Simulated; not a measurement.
Values are calculated unless marked as measured or tabulated.
Q: The mean radii <r> (bohr) of the occupied orbitals of an atom or ion are listed with their occupations. Level of theory: scalar-relativistic Kohn-Sham, PBE, spin-unpolarised, spherical densities, finite nucleus; Fermi nuclear charge, rms radius of each element as measured or else 0.836 A^(1/3) + 0.57 fm (a radial shooting solver on a logarithmic mesh with Libxc functionals).

orbital  occ.       <r>
1s          2  0.009469
2s          2   0.03979
2p          6   0.04059
3s          2    0.1042
3p          6    0.1145
3d         10    0.1059
4s          2    0.2221
4p          6    0.2511
4d         10    0.2595
4f         14    0.2458
5s          2    0.4371
5p          6    0.5083
5d         10    0.5719
6s          2    0.8827
5f         14    0.6724
6p          6     1.105
6d         10     1.544
7s          2     2.166
7p          2     3.611

Name the element and its charge.

A: Z = 114, flerovium, charge 0: Fl in [Rn] 5f14 6d10 7s2 7p2. The 1s radius gives Z: for a bare nucleus <r> = (2 gamma + 1)/(2Z) with gamma = sqrt(1 - (Z/c)^2), 0.009254 bohr for Z = 114, and screening makes it slightly larger (0.009469 here). The occupations add up to 114, and the charge is Z minus that.

Run time: the calculation behind this took 0.27 s on one thread (processor not recorded).
